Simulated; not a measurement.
Results of a calculation; reference values are marked as such.
Species: Hs2+. Configuration: [Rn] 5f14 6d(up 3, down 3) 7s(up 0, down 0) (spins set by hand, not the high-spin state). Level of theory: scalar-relativistic Kohn-Sham, LDA (Slater exchange, Perdew-Wang correlation), spin-polarised, spherical densities, finite nucleus; Fermi nuclear charge, rms radius 5.97 fm (estimated from 0.836 A^(1/3) + 0.57 fm) (a radial shooting solver on a logarithmic mesh with Libxc functionals).

X-ray form factor f0, the Fourier transform of the density (f0(0) = 106):

| sin(theta)/lambda (1/angstrom) | f0 (electrons) |
|---|---|
| 0.05 | 104.921 |
| 0.1 | 101.936 |
| 0.15 | 97.654 |
| 0.2 | 92.734 |
| 0.25 | 87.669 |
| 0.3 | 82.748 |
| 0.4 | 73.806 |
| 0.5 | 66.207 |
| 0.6 | 59.822 |
| 0.8 | 49.891 |
| 1 | 42.682 |
| 1.25 | 36.133 |
| 1.5 | 31.142 |
| 2 | 23.312 |

Cost: the run behind this took 0.79 s of wall time on one thread (processor not recorded).
